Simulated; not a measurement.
Reactions of `Cl[SiH2]C[SiH2]Cl`.

Isolated molecules relaxed with PBE0-D4/def2-TZVP; ΔE leaves out vibrations. CBS: MP2 limit from def2 TZ/QZ plus the TZ coupled-cluster correction, frozen cores. This one scheme is used for every species. DFT in def2-TZVPP. For Ge outer-core shells are correlated without core-valence functions, which leaves a few kJ/mol of doubt a bond. Scalar relativity is left out up to krypton. One conformer a species, not always the lowest.

```tsv
reaction	CCSD/CBS(def2) (kcal/mol)	ωB97M-V (kcal/mol)	CCSD(T)/CBS(def2) (kcal/mol)
`Cl[SiH2]C[SiH2]Cl` + `C=C[NH][GeH3]` → `C=C[N]([GeH3])[SiH2]Cl` + `C[SiH2]Cl`	-15.7	-14.9	-16.1
`Cl[SiH2]C[SiH2]Cl` + `BO` → `BOC[SiH2]Cl` + `[SiH3]Cl`	28.9	28.7	29.2
`Cl[SiH2]C[SiH2]Cl` + CH₄ → `C[SiH2]C[SiH2]Cl` + HCl	24.9	24.9	24.8
`Cl[SiH2]C[SiH2]Cl` → `[SiH3]C[SiH](Cl)Cl`	-0.9	-1.5	-1.2
`Cl[SiH2]C[SiH2]Cl` + NH₃ → `N[SiH2]C[SiH2]Cl` + HCl	12.3	12.2	12.4
`Cl[SiH2]C[SiH2]Cl` + `C[SiH2]F` → `F[SiH2]C[SiH2]Cl` + `C[SiH2]Cl`	-0.1	-0.1	0.0
`Cl[SiH2]C[SiH2]Cl` + `[NH2][AlH2]` → `[AlH2][NH][SiH2]Cl` + `C[SiH2]Cl`	-15.3	-14.9	-15.0
`Cl[SiH2]C[SiH2]Cl` + `C=N` → `C=N[SiH2]Cl` + `C[SiH2]Cl`	-10.3	-10.5	-10.1
`Cl[SiH2]C[SiH2]Cl` → `C[SiH2]Cl` + `[SiH]Cl`	48.2	47.0	48.9
`Cl[SiH2]C[SiH2]Cl` → `C[Si]([SiH3])(Cl)Cl`	0.2	0.1	-0.4
```

Largest T1 diagnostic: 0.014, for `BO`.

Wall-clock times of runs on species here: PBE0-D4/def2-TZVP vibrational analysis (17 runs), 1.5 s to 4 min each. They ran on 2 to 4 threads of various AMD EPYC and Arm Neoverse processors (where recorded), plus one NVIDIA H100 GPU for one of the runs. Some shared hosts and GPUs; development build.
